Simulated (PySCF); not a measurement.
Isomers of C6H8Si.

All values: PBE0/pcSseg-1 (PySCF) at GFN2-xTB geometries, gas phase, one conformer each.

Question: Rank by the highest Hirshfeld charge on any atom, highest value first.
A. `[CH2:1]=[C:2]=[CH:3][CH2:4][C:5]#[C:6][SiH3:7]` with C2–C3–C4–C5 -121°
B. `C=C1[C@H](C#CC)[SiH2]1`
C. `C#C[SiH]1CC=CC1`

Answer: C (+0.395 e), A (+0.333 e), B (+0.319 e).

Question: Rank by HOMO–LUMO gap, highest first.
A. phenylsilane, `c1ccccc1[SiH3]`
B. `[CH2:1]=[C:2]=[CH:3][CH2:4][C:5]#[C:6][SiH3:7]` with C2–C3–C4–C5 -121°
C. `C#CC1=C[SiH2][C@@H]1C`
D. `[SiH]1(CC=CC1)C#C`

Answer: B (7.39 eV), D (7.13 eV), A (6.81 eV), C (5.96 eV).

Question: Rank by the lowest Hirshfeld charge on any atom, lowest value first.
A. `[CH2:1]=[C:2]=[CH:3][CH2:4][C:5]#[C:6][SiH3:7]` with C2–C3–C4–C5 -121°
B. `C=C1[SiH2][C@H]1C#CC`
C. `[SiH3]C1=CC=CC=C1` (phenylsilane)
D. `C#CC1[C@@H](C)[SiH2]C=1`
E. `C#C[SiH]1CC=CC1`

Answer: A (-0.181 e), E (-0.161 e), D (-0.138 e), B (-0.107 e), C (-0.093 e).

All values together:

```tsv
SMILES	μ (D)	HOMO (eV)	LUMO (eV)	lowest IAO charge (e)	highest IAO charge (e)	lowest Hirshfeld charge (e)	highest Hirshfeld charge (e)
C=C1[SiH2][C@H]1C#CC	0.49	-6.41	-0.52	-0.432 (C)	+0.655 (Si)	-0.107 (C)	+0.319 (Si)
[SiH3]c1ccccc1	0.66	-7.42	-0.61	-0.273 (C)	+0.603 (Si)	-0.093 (C)	+0.311 (Si)
C=C=CCC#C[SiH3]	0.99	-7.48	-0.09	-0.373 (C)	+0.635 (Si)	-0.181 (C)	+0.333 (Si)
C#C[SiH]1CC=CC1	0.17	-7.11	0.02	-0.550 (C)	+0.914 (Si)	-0.161 (C)	+0.395 (Si)
C#CC1=C[SiH2][C@@H]1C	0.35	-7.12	-1.15	-0.415 (C)	+0.733 (Si)	-0.138 (C)	+0.342 (Si)
```

Conformers: `[CH2:1]=[C:2]=[CH:3][CH2:4][C:5]#[C:6][SiH3:7]` with C2–C3–C4–C5 -121°.

Run times: 5 timed runs behind this (PBE0/pcSseg-1 NMR shielding; inputs of 15 atoms) needed 19 to 46 s of wall time each (median 40 s), on one thread of various AMD EPYC, Arm Neoverse and Intel Xeon processors (where recorded). Some hosts were shared with other jobs, which can slow a run.
